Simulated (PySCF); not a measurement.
Nuclear repulsion and electron count by hand

System: water (H2O), singlet, geometry from GFN2-xTB. Level: CCSD(T)/def2-SVPD (PySCF). Sums are taken with unrounded values, so a last digit can differ.

Coordinates (Å):

```
atom         x         y         z
----  --------  --------  --------
O1     0.00957   0.00206   0.11339
H2    -0.05579   0.76362  -0.46613
H3    -0.02076  -0.78013  -0.44098
```

### Question
Work out the nuclear repulsion energy and the numbers of alpha and beta electrons.

### Answer
In atomic units each pair adds Z_i Z_j / r_ij, with r in bohr (1 bohr = 0.529177 Å).
| pair | r (Å) | r (bohr) | Z_i Z_j | term (Eh) |
|---|---|---|---|---|
| O1-H2 | 0.9592 | 1.8126 | 8 | 4.4134 |
| O1-H3 | 0.9592 | 1.8126 | 8 | 4.4134 |
| H2-H3 | 1.5444 | 2.9184 | 1 | 0.3427 |
The sum is 9.1695 Eh; PySCF gives 9.1695 Eh. The atomic numbers add up to 10, so at charge +0 there are 10 electrons; multiplicity 1 means 0 unpaired, so 5 alpha and 5 beta.
